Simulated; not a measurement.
A set of 12 reactions (hydrogenolysis), with CCSD(T)/CBS values in kJ/mol:

```csv
reaction,ΔE
`OC(O)=S` + H₂ → `OC=S` + H₂O,-22.3
`C#[C][Al]([CH3])[C]#C` + H₂ → `C#[C][AlH][CH3]` + `C#C`,49.8
`C[CH2][GeH2][SiH3]` + H₂ → `[SiH3][GeH3]` + `CC`,-37.2
`BC1[SiH2][Se]1` + H₂ → `C1[SiH2][Se]1` + BH₃,28.4
`O[SiH2][SiH2]F` + H₂ → `F[SiH2][SiH3]` + H₂O,54.2
`CC(=N)C[SeH]` + H₂ → `CC=N` + `C[SeH]`,-34.4
`OCC(O)CF` + H₂ → `CC(O)CF` + H₂O,-112.7
`BN[SiH](C)Cl` + H₂ → `BN[SiH2]Cl` + CH₄,-14.1
`C=CC(C)Cl` + H₂ → `C=CCC` + HCl,-68.2
`OC1(I)C[SiH2]1` + H₂ → `OC1C[SiH2]1` + HI,-43.0
`CO[Si](F)(S)Cl` + H₂ → `CO[SiH](S)Cl` + H–F,130.3
`NB1[SiH2]B1F` + H₂ → `FB1B[SiH2]1` + NH₃,12.2
```

Isolated molecules relaxed with PBE0-D4/def2-TZVP; ΔE leaves out vibrations. CBS: MP2 limit from def2 TZ/QZ plus the TZ coupled-cluster correction, frozen cores. This one scheme is used for every species. DFT in def2-TZVPP. B3LYP here is the variant with VWN-RPA as its local correlation; programs differ in this. def2 core potentials past Kr. For Ge, I, Se outer-core shells are correlated without core-valence functions, which leaves a few kJ/mol of doubt a bond. Scalar relativity is left out up to krypton. One conformer a species, not always the lowest.

(1) Give the mean, mean absolute and largest difference (level minus CCSD(T)/CBS, kJ/mol) for: PBE-D4, B3LYP-D4, ωB97X-V, B2PLYP, PBE0, B3LYP, MP2/def2-TZVPP, SCS-MP2/def2-TZVPP, CCSD(T)/def2-TZVPP, HF/def2-QZVPP, MP2/def2-QZVPP, HF/CBS(def2), MP2/CBS(def2), CCSD/CBS(def2). (Best estimate.)

The largest T1 diagnostic in the set is 0.018, for `OC=S` (customary mark 0.02).

CCSD(T)/CBS is a level of theory with its own doubt, and the functionals carry their triple-zeta basis error, so these figures describe this set and don't rank the functionals.

Results:

(1) The program gave:
```csv
level,mean,mean absolute,largest
PBE-D4,4.5,6.5,16.8
B3LYP-D4,1.4,4.4,10.9
ωB97X-V,0.2,6.7,17.0
B2PLYP,-3.3,5.8,-11.7
PBE0,-4.6,8.2,-14.4
B3LYP,-7.5,9.5,-20.5
MP2/def2-TZVPP,4.2,4.4,6.8
SCS-MP2/def2-TZVPP,-0.4,2.7,-5.7
CCSD(T)/def2-TZVPP,-1.3,2.7,-8.2
HF/def2-QZVPP,-18.7,19.8,-43.4
MP2/def2-QZVPP,4.8,5.4,11.2
HF/CBS(def2),-18.8,19.8,-43.4
MP2/CBS(def2),5.4,6.2,14.6
CCSD/CBS(def2),-4.6,4.6,-10.2
```

Wall times of runs on species here (2 to 14 atoms): PBE-D4/def2-TZVPP single point (35 runs), 0.1 to 6 s each on 2 to 4 threads, plus one NVIDIA H100 GPU for 3 of the runs; wB97X-V/def2-TZVPP single point (35 runs), 0.15 to 18 s each on 2 to 4 threads, plus one NVIDIA H100 GPU for 3 of the runs; CCSD(T)/def2-TZVPP single point (35 runs), 0.1 s to 5.8 min each on 2 to 4 threads, plus one NVIDIA H100 GPU for 6 of the runs; PBE0-D4/def2-TZVP vibrational analysis (28 runs), 0.15 s to 3 min each on 2 to 4 threads, plus one NVIDIA H100 GPU for one of the runs. They ran on various AMD EPYC, Arm Neoverse and Intel Xeon processors (where recorded). Some hosts and some GPUs were shared, so the times are rough. The program was a development build.
